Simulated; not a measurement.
A short molecular-dynamics run on Si(vinyl)3(NMe2) (C8H15NSi).

```yaml
crystal:
  periodic: [false, false, false]
  atoms:
    - {symbol: Si, position_ang: [0.087186, 0.423089, 0.047239]}
    - {symbol: C, position_ang: [0.132196, 0.687949, 1.912376]}
    - {symbol: C, position_ang: [-0.721319, 0.087128, 2.766114]}
    - {symbol: H, position_ang: [0.855864, 1.417572, 2.323805]}
    - {symbol: H, position_ang: [-1.470798, -0.638628, 2.403239]}
    - {symbol: H, position_ang: [-0.715703, 0.289158, 3.851839]}
    - {symbol: C, position_ang: [1.850037, 0.408315, -0.618927]}
    - {symbol: C, position_ang: [2.955873, 0.288107, 0.145677]}
    - {symbol: H, position_ang: [1.987214, 0.422846, -1.718475]}
    - {symbol: H, position_ang: [2.896731, 0.254691, 1.248622]}
    - {symbol: H, position_ang: [3.970998, 0.215875, -0.283984]}
    - {symbol: C, position_ang: [-0.879931, 1.817012, -0.764469]}
    - {symbol: C, position_ang: [-0.324648, 2.768813, -1.542066]}
    - {symbol: H, position_ang: [-1.961425, 1.894475, -0.539662]}
    - {symbol: H, position_ang: [0.751879, 2.761438, -1.788477]}
    - {symbol: H, position_ang: [-0.911185, 3.604056, -1.964095]}
    - {symbol: N, position_ang: [-0.762503, -1.085362, -0.277077]}
    - {symbol: C, position_ang: [-1.625805, -1.271451, -1.425992]}
    - {symbol: C, position_ang: [-0.231471, -2.328728, 0.251947]}
    - {symbol: H, position_ang: [-1.116875, -1.798113, -2.272792]}
    - {symbol: H, position_ang: [-1.985468, -0.297188, -1.811506]}
    - {symbol: H, position_ang: [-2.520960, -1.882831, -1.159703]}
    - {symbol: H, position_ang: [0.417881, -2.137002, 1.129488]}
    - {symbol: H, position_ang: [-1.052518, -3.006466, 0.586055]}
    - {symbol: H, position_ang: [0.374768, -2.894767, -0.499198]}
basis:
  gaussian: {orbitals: "6-31G*"}
hamiltonian: {xc: {name: BLYP}, dispersion: d3bjatm}
md: {timestep: 0.5 fs, n_steps: 15, ensemble: nve, temperature: 1000, initial_velocities: maxwell_boltzmann, seed: 232}
scf: {omitted_lower_state_checks: [starts]}
```

```sh
$ dft run in.yaml --threads 2 --pin off --events-out ev --progress --plain --max-ram 22528MiB --backend cuda --devices 0, --max-vram 18GiB
```

| step | time (fs) | potential energy (eV) | kinetic (eV) | T (K) | conserved (eV) |
| --- | --- | --- | --- | --- | --- |
| 0 | 0.0 | -17902.4663 | 2.9730 | 1000 | -17899.4933 |
| 1 | 0.5 | -17902.4016 | 2.9099 | 979 | -17899.4917 |
| 2 | 1.0 | -17902.2271 | 2.7382 | 921 | -17899.4889 |
| 3 | 1.5 | -17901.9839 | 2.4981 | 840 | -17899.4858 |
| 4 | 2.0 | -17901.7197 | 2.2367 | 752 | -17899.4830 |
| 5 | 2.5 | -17901.4774 | 1.9962 | 671 | -17899.4812 |
| 6 | 3.0 | -17901.2859 | 1.8054 | 607 | -17899.4805 |
| 7 | 3.5 | -17901.1569 | 1.6762 | 564 | -17899.4807 |
| 8 | 4.0 | -17901.0871 | 1.6054 | 540 | -17899.4816 |
| 9 | 4.5 | -17901.0626 | 1.5798 | 531 | -17899.4829 |
| 10 | 5.0 | -17901.0646 | 1.5803 | 532 | -17899.4842 |
| 11 | 5.5 | -17901.0717 | 1.5861 | 534 | -17899.4856 |
| 12 | 6.0 | -17901.0639 | 1.5772 | 531 | -17899.4867 |
| 13 | 6.5 | -17901.0263 | 1.5392 | 518 | -17899.4871 |
| 14 | 7.0 | -17900.9561 | 1.4699 | 494 | -17899.4863 |
| 15 | 7.5 | -17900.8704 | 1.3864 | 466 | -17899.4840 |

Velocities are drawn at the set temperature; a run this short doesn't reach equilibrium.

The 6-31G sets use Cartesian d functions.

Frames (Å, forces in eV/Å):

```xyz
25
time=0.0 fs
Si    0.087    0.423    0.047   -0.044   -0.055   -0.028
C     0.132    0.688    1.912    0.150    0.121    0.037
C    -0.721    0.087    2.766   -0.138   -0.100    0.123
H     0.856    1.418    2.324   -0.152   -0.160   -0.070
H    -1.471   -0.639    2.403    0.197    0.189    0.135
H    -0.716    0.289    3.852   -0.036   -0.073   -0.233
C     1.850    0.408   -0.619    0.015    0.008   -0.179
C     2.956    0.288    0.146    0.157   -0.003    0.121
H     1.987    0.423   -1.718   -0.012   -0.004    0.229
H     2.897    0.255    1.249    0.040    0.002   -0.296
H     3.971    0.216   -0.284   -0.210    0.014    0.138
C    -0.880    1.817   -0.764   -0.185   -0.013    0.054
C    -0.325    2.769   -1.542    0.088    0.158   -0.123
H    -1.961    1.894   -0.540    0.220   -0.002   -0.065
H     0.752    2.761   -1.788   -0.284    0.017    0.047
H    -0.911    3.604   -1.964    0.169   -0.170    0.076
N    -0.763   -1.085   -0.277    0.117    0.489    0.219
C    -1.626   -1.271   -1.426   -0.407   -0.069   -0.531
C    -0.231   -2.329    0.252    0.262   -0.577    0.252
H    -1.117   -1.798   -2.273   -0.058    0.083    0.156
H    -1.985   -0.297   -1.812    0.085   -0.194    0.103
H    -2.521   -1.883   -1.160    0.166    0.101   -0.024
H     0.418   -2.137    1.129   -0.155   -0.017   -0.184
H    -1.053   -3.006    0.586    0.124    0.138   -0.069
H     0.375   -2.895   -0.499   -0.112    0.116    0.111
25
time=0.5 fs
Si    0.089    0.421    0.050   -0.189   -0.039   -0.075
C     0.129    0.689    1.912    0.660    0.552    0.376
C    -0.721    0.089    2.770   -0.103    0.083    0.169
H     0.877    1.425    2.328   -0.574   -0.552   -0.298
H    -1.470   -0.619    2.383    0.076    0.055    0.210
H    -0.726    0.296    3.861   -0.017   -0.146   -0.436
C     1.845    0.408   -0.618    0.124   -0.055    0.072
C     2.953    0.290    0.142    0.545   -0.009   -0.145
H     1.990    0.402   -1.706   -0.031    0.042   -0.103
H     2.932    0.258    1.230   -0.220    0.024    0.251
H     3.982    0.216   -0.264   -0.362    0.015   -0.080
C    -0.882    1.814   -0.770   -0.536    0.177    0.038
C    -0.323    2.771   -1.543   -0.064    0.471   -0.205
H    -1.977    1.902   -0.546    0.624   -0.069   -0.109
H     0.757    2.758   -1.786   -0.369    0.034    0.055
H    -0.903    3.640   -1.956    0.409   -0.655    0.263
N    -0.763   -1.087   -0.269   -0.131    0.556   -0.050
C    -1.625   -1.268   -1.432   -0.746   -0.545    0.088
C    -0.230   -2.332    0.249    0.562   -0.223    0.084
H    -1.100   -1.798   -2.267   -0.197    0.107    0.156
H    -1.985   -0.293   -1.805    0.068   -0.162    0.027
H    -2.542   -1.893   -1.142    0.801    0.506   -0.356
H     0.415   -2.132    1.125   -0.141   -0.130   -0.105
H    -1.026   -3.028    0.543   -0.359   -0.083    0.245
H     0.370   -2.884   -0.504    0.170    0.045   -0.073
25
time=1.5 fs
Si    0.091    0.418    0.055   -0.476    0.000   -0.167
C     0.124    0.692    1.910    1.436    1.136    0.907
C    -0.719    0.093    2.777   -0.052    0.398    0.147
H     0.915    1.436    2.335   -1.180   -1.063   -0.605
H    -1.467   -0.578    2.345   -0.152   -0.192    0.347
H    -0.746    0.308    3.875    0.030   -0.261   -0.723
C     1.836    0.406   -0.616    0.330   -0.150    0.547
C     2.949    0.292    0.134    1.189   -0.018   -0.566
H     1.996    0.359   -1.683   -0.062    0.102   -0.736
H     3.001    0.266    1.197   -0.670    0.079    1.268
H     4.000    0.216   -0.225   -0.592    0.004   -0.558
C    -0.885    1.807   -0.780   -1.006    0.554   -0.031
C    -0.321    2.776   -1.544   -0.275    0.895   -0.219
H    -2.003    1.917   -0.559    1.205   -0.198   -0.154
H     0.764    2.750   -1.781   -0.457    0.068    0.054
H    -0.884    3.706   -1.939    0.702   -1.425    0.497
N    -0.765   -1.091   -0.251   -0.594    0.657   -0.537
C    -1.625   -1.262   -1.444   -1.050   -1.218    1.186
C    -0.228   -2.340    0.244    1.002    0.465   -0.173
H    -1.068   -1.798   -2.255   -0.436    0.145    0.123
H    -1.985   -0.285   -1.793    0.024   -0.069   -0.129
H    -2.578   -1.909   -1.109    1.632    1.020   -0.883
H     0.408   -2.122    1.116   -0.086   -0.352    0.086
H    -0.978   -3.072    0.459   -1.199   -0.509    0.761
H     0.363   -2.862   -0.514    0.736   -0.069   -0.443
25
time=2.5 fs
Si    0.094    0.415    0.059   -0.761    0.051   -0.254
C     0.119    0.695    1.910    1.888    1.389    1.254
C    -0.718    0.097    2.785   -0.069    0.594   -0.090
H     0.941    1.437    2.336   -1.471   -1.253   -0.729
H    -1.466   -0.540    2.310   -0.308   -0.364    0.490
H    -0.766    0.318    3.883    0.081   -0.323   -0.804
C     1.828    0.405   -0.614    0.541   -0.219    0.770
C     2.945    0.295    0.126    1.649   -0.029   -0.469
H     2.002    0.318   -1.667   -0.114    0.132   -1.109
H     3.064    0.275    1.176   -1.037    0.154    1.762
H     4.014    0.216   -0.191   -0.699   -0.025   -1.039
C    -0.890    1.801   -0.790   -1.134    0.896   -0.141
C    -0.319    2.782   -1.546   -0.383    1.007   -0.055
H    -2.017    1.930   -0.573    1.450   -0.299   -0.139
H     0.767    2.743   -1.776   -0.425    0.093    0.032
H    -0.858    3.758   -1.917    0.760   -1.872    0.559
N    -0.767   -1.094   -0.235   -0.977    0.710   -0.930
C    -1.626   -1.257   -1.455   -1.042   -1.569    2.052
C    -0.225   -2.347    0.238    1.024    0.720   -0.365
H    -1.039   -1.796   -2.242   -0.601    0.164    0.042
H    -1.984   -0.278   -1.782   -0.010    0.023   -0.270
H    -2.599   -1.916   -1.085    2.012    1.233   -1.225
H     0.399   -2.116    1.107   -0.007   -0.550    0.291
H    -0.941   -3.121    0.382   -1.532   -0.581    1.040
H     0.362   -2.840   -0.528    1.164   -0.084   -0.672
25
time=3.0 fs
Si    0.095    0.413    0.062   -0.904    0.082   -0.294
C     0.118    0.697    1.910    2.002    1.411    1.364
C    -0.718    0.099    2.788   -0.111    0.637   -0.301
H     0.949    1.433    2.333   -1.510   -1.248   -0.733
H    -1.466   -0.522    2.294   -0.347   -0.415    0.570
H    -0.775    0.322    3.884    0.106   -0.330   -0.760
C     1.824    0.404   -0.613    0.659   -0.257    0.727
C     2.943    0.297    0.121    1.833   -0.034   -0.166
H     2.004    0.298   -1.663   -0.158    0.150   -1.136
H     3.092    0.280    1.171   -1.210    0.194    1.725
H     4.018    0.216   -0.178   -0.709   -0.044   -1.256
C    -0.893    1.798   -0.795   -1.070    1.044   -0.206
C    -0.318    2.785   -1.547   -0.407    0.951    0.076
H    -2.019    1.936   -0.581    1.448   -0.334   -0.111
H     0.766    2.740   -1.773   -0.366    0.100    0.014
H    -0.842    3.777   -1.904    0.714   -1.972    0.537
N    -0.768   -1.096   -0.227   -1.131    0.717   -1.085
C    -1.627   -1.255   -1.460   -0.981   -1.640    2.394
C    -0.223   -2.350    0.235    0.883    0.595   -0.487
H    -1.027   -1.795   -2.235   -0.651    0.166   -0.015
H    -1.984   -0.274   -1.778   -0.016    0.054   -0.326
H    -2.602   -1.915   -1.077    2.081    1.260   -1.334
H     0.395   -2.115    1.104    0.035   -0.634    0.386
H    -0.928   -3.147    0.347   -1.464   -0.410    1.103
H     0.366   -2.829   -0.537    1.277   -0.042   -0.684
25
time=4.0 fs
Si    0.097    0.410    0.066   -1.188    0.154   -0.366
C     0.116    0.702    1.911    2.009    1.263    1.454
C    -0.716    0.104    2.796   -0.255    0.627   -0.889
H     0.954    1.416    2.324   -1.378   -1.055   -0.630
H    -1.470   -0.489    2.267   -0.345   -0.455    0.744
H    -0.794    0.327    3.880    0.149   -0.301   -0.512
C     1.815    0.402   -0.610    0.931   -0.364    0.349
C     2.942    0.300    0.113    2.121   -0.029    0.774
H     2.008    0.259   -1.662   -0.286    0.217   -0.874
H     3.138    0.291    1.174   -1.542    0.265    1.197
H     4.021    0.215   -0.160   -0.661   -0.089   -1.596
C    -0.898    1.793   -0.806   -0.695    1.274   -0.348
C    -0.316    2.792   -1.548   -0.394    0.621    0.408
H    -2.013    1.945   -0.597    1.193   -0.365   -0.016
H     0.764    2.734   -1.768   -0.182    0.098   -0.030
H    -0.806    3.803   -1.874    0.493   -1.917    0.410
N    -0.771   -1.098   -0.211   -1.355    0.690   -1.312
C    -1.628   -1.251   -1.468   -0.794   -1.577    2.883
C    -0.219   -2.356    0.229    0.505   -0.031   -0.862
H    -1.008   -1.791   -2.221   -0.686    0.152   -0.150
H    -1.983   -0.266   -1.771    0.003    0.060   -0.403
H    -2.593   -1.904   -1.071    2.010    1.179   -1.434
H     0.388   -2.117    1.100    0.099   -0.767    0.524
H    -0.911   -3.202    0.286   -1.011    0.233    1.151
H     0.383   -2.809   -0.561    1.260    0.117   -0.473
25
time=5.0 fs
Si    0.099    0.407    0.071   -1.462    0.237   -0.428
C     0.115    0.708    1.913    1.673    0.838    1.346
C    -0.716    0.109    2.802   -0.440    0.529   -1.614
H     0.946    1.390    2.308   -0.923   -0.604   -0.367
H    -1.476   -0.460    2.247   -0.268   -0.441    0.912
H    -0.811    0.329    3.872    0.180   -0.222   -0.098
C     1.808    0.400   -0.607    1.237   -0.518   -0.237
C     2.942    0.302    0.105    2.237    0.006    1.754
H     2.008    0.221   -1.669   -0.435    0.328   -0.348
H     3.170    0.304    1.188   -1.792    0.305    0.412
H     4.018    0.214   -0.158   -0.546   -0.135   -1.772
C    -0.905    1.788   -0.817    0.001    1.396   -0.496
C    -0.314    2.799   -1.549   -0.261   -0.025    0.801
H    -1.996    1.950   -0.613    0.611   -0.333    0.129
H     0.759    2.730   -1.762    0.047    0.075   -0.074
H    -0.765    3.810   -1.840    0.110   -1.481    0.183
N    -0.775   -1.100   -0.196   -1.471    0.605   -1.439
C    -1.631   -1.249   -1.474   -0.445   -1.203    3.081
C    -0.214   -2.362    0.222    0.273   -0.768   -1.342
H    -0.996   -1.785   -2.209   -0.640    0.118   -0.298
H    -1.982   -0.258   -1.768    0.062   -0.009   -0.427
H    -2.565   -1.881   -1.079    1.611    0.885   -1.350
H     0.381   -2.127    1.102    0.105   -0.854    0.553
H    -0.905   -3.255    0.235   -0.433    0.969    1.150
H     0.412   -2.787   -0.588    0.969    0.300   -0.031
25
time=5.5 fs
Si    0.100    0.406    0.073   -1.590    0.281   -0.456
C     0.115    0.712    1.914    1.353    0.514    1.206
C    -0.715    0.112    2.805   -0.532    0.469   -1.973
H     0.939    1.374    2.299   -0.553   -0.272   -0.169
H    -1.480   -0.447    2.240   -0.217   -0.427    0.980
H    -0.819    0.329    3.868    0.191   -0.173    0.137
C     1.805    0.399   -0.605    1.391   -0.605   -0.526
C     2.942    0.304    0.101    2.199    0.034    2.141
H     2.007    0.204   -1.675   -0.502    0.392   -0.064
H     3.180    0.312    1.197   -1.857    0.311    0.031
H     4.014    0.213   -0.163   -0.470   -0.156   -1.793
C    -0.908    1.787   -0.822    0.453    1.411   -0.568
C    -0.314    2.803   -1.550   -0.133   -0.480    1.008
H    -1.985    1.951   -0.621    0.211   -0.292    0.218
H     0.757    2.728   -1.760    0.158    0.058   -0.094
H    -0.744    3.807   -1.822   -0.136   -1.104    0.039
N    -0.778   -1.101   -0.189   -1.494    0.542   -1.474
C    -1.632   -1.249   -1.477   -0.141   -0.874    3.049
C    -0.212   -2.366    0.219    0.255   -1.057   -1.558
H    -0.991   -1.782   -2.204   -0.592    0.097   -0.369
H    -1.982   -0.254   -1.768    0.101   -0.064   -0.421
H    -2.546   -1.867   -1.088    1.237    0.624   -1.216
H     0.378   -2.135    1.104    0.081   -0.881    0.516
H    -0.903   -3.279    0.214   -0.174    1.279    1.135
H     0.430   -2.775   -0.603    0.762    0.371    0.222
25
time=6.5 fs
Si    0.101    0.403    0.078   -1.813    0.371   -0.509
C     0.117    0.718    1.918    0.424   -0.328    0.765
C    -0.715    0.118    2.809   -0.694    0.369   -2.541
H     0.921    1.341    2.280    0.456    0.570    0.340
H    -1.490   -0.425    2.233   -0.123   -0.405    1.055
H    -0.833    0.329    3.860    0.215   -0.078    0.553
C     1.799    0.397   -0.603    1.674   -0.772   -0.971
C     2.945    0.307    0.096    1.922    0.107    2.612
H     2.001    0.172   -1.685   -0.593    0.515    0.425
H     3.186    0.330    1.214   -1.841    0.293   -0.605
H     4.004    0.210   -0.187   -0.301   -0.189   -1.707
C    -0.914    1.784   -0.834    1.448    1.354   -0.685
C    -0.312    2.810   -1.550    0.255   -1.621    1.406
H    -1.962    1.952   -0.635   -0.694   -0.174    0.408
H     0.754    2.724   -1.756    0.328    0.020   -0.120
H    -0.704    3.796   -1.787   -0.701   -0.059   -0.285
N    -0.783   -1.103   -0.176   -1.486    0.383   -1.509
C    -1.635   -1.248   -1.479    0.909    0.123    2.673
C    -0.207   -2.373    0.210    0.381   -1.377   -1.834
H    -0.988   -1.775   -2.197   -0.466    0.055   -0.488
H    -1.980   -0.247   -1.771    0.180   -0.190   -0.380
H    -2.498   -1.834   -1.113    0.004   -0.215   -0.708
H     0.372   -2.157    1.113   -0.020   -0.900    0.346
H    -0.901   -3.316    0.180    0.226    1.710    1.066
H     0.471   -2.748   -0.629    0.310    0.438    0.692
25
time=7.5 fs
Si    0.101    0.400    0.082   -1.978    0.457   -0.563
C     0.118    0.725    1.922   -0.623   -1.193    0.229
C    -0.715    0.124    2.812   -0.822    0.333   -2.721
H     0.908    1.314    2.264    1.553    1.421    0.866
H    -1.502   -0.406    2.236   -0.064   -0.404    1.028
H    -0.846    0.327    3.857    0.261   -0.019    0.754
C     1.795    0.393   -0.601    1.887   -0.902   -1.169
C     2.949    0.310    0.092    1.440    0.186    2.663
H     1.989    0.145   -1.692   -0.613    0.600    0.725
H     3.174    0.351    1.226   -1.637    0.246   -1.025
H     3.990    0.204   -0.226   -0.154   -0.203   -1.463
C    -0.919    1.783   -0.846    2.254    1.214   -0.709
C    -0.311    2.815   -1.549    0.729   -2.799    1.688
H    -1.945    1.951   -0.645   -1.441   -0.055    0.559
H     0.754    2.721   -1.753    0.390   -0.008   -0.125
H    -0.670    3.785   -1.754   -1.227    1.104   -0.573
N    -0.790   -1.104   -0.164   -1.430    0.194   -1.525
C    -1.637   -1.247   -1.479    2.586    1.513    1.936
C    -0.202   -2.382    0.200    0.635   -1.358   -1.842
H    -0.988   -1.768   -2.195   -0.323    0.023   -0.557
H    -1.976   -0.241   -1.778    0.235   -0.293   -0.309
H    -2.451   -1.804   -1.146   -1.849   -1.463    0.078
H     0.366   -2.187    1.125   -0.157   -0.862    0.085
H    -0.897   -3.336    0.156    0.455    1.871    0.941
H     0.515   -2.717   -0.649   -0.108    0.398    1.031
```

Hardware: 2 threads of AMD EPYC 7R13 on a shared host and a share (18 GiB) of an NVIDIA H100 80GB HBM3. Wall time 33 s, peak host memory 0.9 GiB.
